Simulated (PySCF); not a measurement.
A mixed set of molecules.

All values: PBE0/pcSseg-1 (PySCF) at GFN2-xTB geometries, gas phase, one conformer each.

**Question.** Rank by the lowest Hirshfeld charge on any atom, highest value first.
A. `CC1=N[Si@@H](O[SiH3])C1=O`
B. `FC(Cl)(Cl)Cl`
C. `CC1=N[SiH2]O[SiH2]C1=O`
D. `N#C[C@@]([SiH3])(C=O)O[SiH3]`

**Answer.** B (-0.071 e), D (-0.200 e), A (-0.294 e), C (-0.319 e).

**Question.** Rank by HOMO energy, lowest first.
A. `CC1=N[Si@@H](O[SiH3])C1=O`
B. `FC(Cl)(Cl)Cl`
C. `CC1=N[SiH2]O[SiH2]C1=O`
D. `N#C[C@@]([SiH3])(C=O)O[SiH3]`

**Answer.** B (-9.28 eV), D (-8.22 eV), A (-6.83 eV), C (-6.60 eV).

**Question.** Rank by HOMO–LUMO gap, lowest first.
A. `FC(Cl)(Cl)Cl`
B. `[SiH3]O[Si@H]1C(C(C)=N1)=O`
C. `CC1=N[SiH2]O[SiH2]C1=O`
D. `N#C[C@@]([SiH3])(C=O)O[SiH3]`

**Answer.** C (4.16 eV), B (4.87 eV), D (6.23 eV), A (7.89 eV).

All values together:

| SMILES | formula | μ (D) | HOMO (eV) | LUMO (eV) | lowest IAO charge (e) | highest IAO charge (e) | lowest Hirshfeld charge (e) | highest Hirshfeld charge (e) |
| --- | --- | --- | --- | --- | --- | --- | --- | --- |
| CC1=N[Si@@H](O[SiH3])C1=O | C3H7NO2Si2 | 1.08 | -6.83 | -1.96 | -0.867 (O) | +1.160 (Si) | -0.294 (O) | +0.449 (Si) |
| CC1=N[SiH2]O[SiH2]C1=O | C3H7NO2Si2 | 1.14 | -6.60 | -2.44 | -0.898 (O) | +1.103 (Si) | -0.319 (O) | +0.435 (Si) |
| FC(Cl)(Cl)Cl | CCl3F | 0.41 | -9.28 | -1.38 | -0.237 (F) | +0.261 (C) | -0.071 (F) | +0.169 (C) |
| N#C[C@@]([SiH3])(C=O)O[SiH3] | C3H7NO2Si2 | 3.25 | -8.22 | -1.98 | -0.615 (O) | +0.854 (Si) | -0.200 (N) | +0.347 (Si) |

Conformers: `[CH3:1][C:2]1=[N:3][Si@@H:4]([O:5][SiH3:6])[C:7]1=[O:8]` with N3–Si4–O5–Si6 28°, C2–N3–Si4–O5 -125°, N3–Si4–C7–O8 -146°, C1–C2–C7–Si4 173°; `[CH3:1][C:2]1=[N:3][SiH2:4][O:5][SiH2:6][C:7]1=[O:8]` with C2–N3–Si4–O5 -17°, N3–Si4–O5–Si6 10°, Si4–O5–Si6–C7 12°, O5–Si6–C7–O8 141°; `[N:1]#[C:2][C@@:3]([SiH3:4])([CH:5]=[O:6])[O:7][SiH3:8]` with C2–C3–C5–O6 140°, C2–C3–O7–Si8 -128°.

Timing: 4 timed runs behind this (PBE0/pcSseg-1 NMR shielding; inputs of 5 to 15 atoms) took 6.1 to 76 s of wall time each, on one thread of Arm Neoverse N1 (where recorded). Some hosts were shared with other jobs.
